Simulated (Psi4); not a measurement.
MP2, SCS-MP2 and SOS-MP2 from spin components

System: trisilylamine (H$_{9}$NSi$_{3}$), singlet, geometry from GFN2-xTB. Level: MP2/STO-3G in Psi4 1.11. Sums are taken with unrounded values, so a last digit can differ.

Input for Psi4:
```
memory 2 GB

molecule mol {
0 1
  Si    0.288687    1.645832    0.481101
  N     0.023672    0.030801   -0.122984
  Si   -1.606491   -0.512603   -0.424247
  Si    1.310797   -1.142346   -0.020452
  H    -0.672540    2.526565   -0.179173
  H     0.096776    1.689352    1.935472
  H     1.659585    2.023139    0.143627
  H    -2.351055    0.614891   -0.981018
  H    -1.533964   -1.614022   -1.381967
  H    -2.235910   -0.967364    0.821121
  H     1.354843   -1.742484    1.318134
  H     1.049809   -2.171770   -1.024335
  H     2.564844   -0.446283   -0.300586
}

set basis sto-3g
set reference rhf

energy('mp2')
print_variables()
```

It gave an SCF energy of -915.846243 Eh, a same-spin correlation energy of -0.021757 Eh and an opposite-spin one of -0.160020 Eh.

Task: Work out the MP2, SCS-MP2 (6/5 and 1/3) and SOS-MP2 (1.3 and 0) correlation and total energies.

Result: MP2: -0.160020 + (-0.021757) = -0.181777 Eh, total -916.028020 Eh, as the program printed. SCS-MP2: 1.2 × (-0.160020) + (-0.021757)/3 = -0.199276 Eh, total -916.045519 Eh. SOS-MP2: 1.3 × (-0.160020) = -0.208026 Eh, total -916.054269 Eh. Opposite spins carry 88 % of the MP2 correlation; same-spin pairs are already kept apart by exchange.
